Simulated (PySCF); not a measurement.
Species: `CC1=C[C@H](C#N)C(N(C)C)=C1`. The columns A, B, C and D hold Mulliken, IAO, Hirshfeld and ESP-fitted charges (e) of one PBE0/pcSseg-1 density (PySCF), in a shuffled order. Coordinates in Å (GFN2-xTB); the density's dipole moment is (-1.64, -3.64, 0.02) D.

| atom | x | y | z | A | B | C | D |
| --- | --- | --- | --- | --- | --- | --- | --- |
| C1 | 3.221 | -1.185 | 0.000 | -0.428 | -0.113 | -0.102 | -0.663 |
| C2 | 1.921 | -0.518 | -0.287 | +0.040 | +0.007 | -0.231 | +0.447 |
| C3 | 1.685 | 0.459 | -1.176 | -0.225 | -0.087 | -0.073 | -0.501 |
| C4 | 0.227 | 0.842 | -1.121 | -0.165 | -0.011 | -0.287 | -0.137 |
| C5 | 0.123 | 2.208 | -0.674 | +0.147 | +0.085 | +0.159 | +0.471 |
| N6 | 0.070 | 3.290 | -0.306 | -0.259 | -0.233 | -0.256 | -0.515 |
| C7 | -0.329 | -0.114 | -0.083 | +0.116 | +0.058 | +0.301 | +0.210 |
| N8 | -1.663 | -0.181 | 0.213 | -0.161 | -0.050 | -0.691 | -0.073 |
| C9 | -2.534 | 0.918 | -0.130 | -0.307 | -0.064 | -0.078 | -0.333 |
| C10 | -2.043 | -0.944 | 1.378 | -0.304 | -0.060 | -0.071 | -0.398 |
| C11 | 0.690 | -0.873 | 0.387 | -0.278 | -0.110 | -0.120 | -0.534 |
| H12 | 4.014 | -0.763 | -0.612 | +0.152 | +0.049 | +0.117 | +0.183 |
| H13 | 3.481 | -1.059 | 1.051 | +0.155 | +0.049 | +0.131 | +0.192 |
| H14 | 3.149 | -2.254 | -0.200 | +0.154 | +0.048 | +0.130 | +0.185 |
| H15 | 2.386 | 0.956 | -1.820 | +0.154 | +0.045 | +0.065 | +0.209 |
| H16 | -0.269 | 0.741 | -2.092 | +0.188 | +0.068 | +0.198 | +0.173 |
| H17 | -2.381 | 1.211 | -1.168 | +0.149 | +0.047 | +0.133 | +0.096 |
| H18 | -2.375 | 1.798 | 0.505 | +0.141 | +0.039 | +0.132 | +0.152 |
| H19 | -3.568 | 0.591 | -0.020 | +0.150 | +0.052 | +0.122 | +0.152 |
| H20 | -3.126 | -1.056 | 1.394 | +0.150 | +0.052 | +0.118 | +0.166 |
| H21 | -1.724 | -0.465 | 2.312 | +0.132 | +0.040 | +0.111 | +0.151 |
| H22 | -1.595 | -1.935 | 1.322 | +0.152 | +0.049 | +0.132 | +0.140 |
| H23 | 0.635 | -1.639 | 1.136 | +0.146 | +0.040 | +0.062 | +0.226 |

Question: Which column most likely holds the ESP-fitted charges?

Answer: D. Σ q r misses the density's dipole by 0.01 D (D), 0.87 D (A), 0.88 D (B), 1.90 D (C). Charges fitted to the outside potential are the only set here that is tied to the molecule's multipoles.

Question: And the Hirshfeld charges?

Answer: B. The mean sizes are 0.063 e (B), 0.166 e (C), 0.185 e (A), 0.274 e (D), and Hirshfeld charges are commonly the smallest of these schemes.

As computed, A = IAO, B = Hirshfeld, C = Mulliken, D = ESP-fitted. Hydrogens on carbon: IAO +0.13 to +0.19, Hirshfeld +0.04 to +0.07, Mulliken +0.06 to +0.20, ESP-fitted +0.10 to +0.23 e.

The Hirshfeld scheme divides the density at each point in proportion to the densities of the neutral, spherically averaged free atoms. The Mulliken scheme counts on each atom the diagonal of the density matrix times the overlap matrix over that atom's basis functions.

Isolated species at its GFN2-xTB geometry, gas phase.

Shape of the structure used: `[CH3:1][C:2]1=[CH:3][C@H:4]([C:5]#[N:6])[C:7]([N:8]([CH3:9])[CH3:10])=[CH:11]1`: C4–C7–N8–C9 -19°.

Cost: the PBE0/pcSseg-1 NMR shielding run behind this (23 atoms in its input) took 60 s of wall time on one thread (processor not recorded).
